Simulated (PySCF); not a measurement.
# Yb(MeCOO)3: from a saddle point downhill

PySCF 2.14.0, RKS BP86, Yb lcecp-1-SVP with ECP59, O def2-SVP, C def2-SVP, H def2-SVP; non-relativistic Hamiltonian with scalar-relativistic core potentials where named; density fitting; no spin-orbit coupling. Relaxed within the symmetry of its start, the geometry (C3v) is

```xyz
22

Yb    0.0000    0.0000    0.0037
O     1.9980    0.0000    1.1030
O     1.9963    0.0000   -1.1165
C     2.6473    0.0000   -0.0088
C     4.1556    0.0000    0.0017
H     4.5606    0.0000   -1.0259
H     4.5157    0.8900    0.5568
H     4.5157   -0.8900    0.5568
O    -0.9990    1.7303    1.1030
O    -0.9981    1.7289   -1.1165
C    -1.3236    2.2927   -0.0088
C    -2.0778    3.5989    0.0017
H    -2.2803    3.9496   -1.0259
H    -3.0286    3.4658    0.5568
H    -1.4871    4.3558    0.5568
O    -0.9990   -1.7303    1.1030
O    -0.9982   -1.7288   -1.1165
C    -1.3237   -2.2927   -0.0088
C    -2.0778   -3.5989    0.0017
H    -2.2803   -3.9496   -1.0259
H    -1.4871   -4.3557    0.5568
H    -3.0287   -3.4657    0.5568
```

and its lowest harmonic modes are -84, -62, -61, -61, -35, -35 cm⁻¹ (negative: unstable). It was moved along the lowest mode and relaxed again, within the group C3 that the move left.

(1) Where does it end, and how much lower?

(2) How do the contacts change?

No frequency check is given for the end, and other unstable modes may remain.

An lcecp potential fixes the number of 4f electrons, so in runs with it no electron can move into or out of that shell.

State: singlet in the valence, with the 4f electrons in the core potential.

Answers

(1) In C3, 0.025 eV lower, after 6 steps:
```xyz
22

Yb    0.0000    0.0000   -0.0012
O     1.9932    0.2547    1.0724
O     1.9959   -0.2361   -1.0918
C     2.6449    0.0104   -0.0105
C     4.1529   -0.0053    0.0047
H     4.5598   -0.0297   -1.0222
H     4.5319    0.8750    0.5601
H     4.4930   -0.9070    0.5561
O    -1.2171    1.5988    1.0724
O    -0.7935    1.8465   -1.0918
C    -1.3315    2.2854   -0.0105
C    -2.0718    3.5992    0.0047
H    -2.2542    3.9638   -1.0222
H    -3.0237    3.4872    0.5600
H    -1.4610    4.3445    0.5561
O    -0.7761   -1.8535    1.0724
O    -1.2024   -1.6105   -1.0918
C    -1.3134   -2.2958   -0.0105
C    -2.0811   -3.5939    0.0047
H    -2.3056   -3.9340   -1.0222
H    -1.5082   -4.3622    0.5600
H    -3.0320   -3.4376    0.5561
```

(2) 
```csv
contact,saddle (Å),end (Å)
Yb1–O2 (MeCOO),2.280,2.278
Yb1–O9 (MeCOO),2.280,2.278
Yb1–O16 (MeCOO),2.280,2.278
```

Time and hardware: 3 timed runs behind this (inputs of 22 atoms) needed 97 s to 8.4 min of wall time each, on 4 threads of Arm Neoverse V2. The hosts were shared, so the times are rough.
